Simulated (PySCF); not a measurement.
Cl$_{3}$Y (SMILES [Cl][Y]([Cl])[Cl]), singlet, geometry from GFN2-xTB (such geometries of metal compounds can be far from the true shape) (all electrons, no relativity).

PySCF was given this input:
```python
from pyscf import gto, scf, dft

mol = gto.M(
    atom='''
Y     0.232733    0.605988    0.376407
Cl    1.713069   -0.829119   -0.868297
Cl   -0.876407   -1.257959    1.423178
Cl   -1.370579    0.696870   -1.418403
''',
    basis='3-21g',
    charge=0,
    spin=0,
    verbose=5,
)

mf = dft.RKS(mol)
mf.xc = 'm062x'
mf.kernel()
mf.analyze()
```

What is the computed HOMO energy (M062X/3-21G in PySCF)?

-9.67 eV

What is the computed total energy (M062X/3-21G)?

-4692.0101 Eh

What nuclear repulsion energy does M062X/3-21G give?

568.7091 Eh

Predict the number of basis functions from M062X/3-21G.

75

Predict the dipole moment from M062X/3-21G.

9.46 D
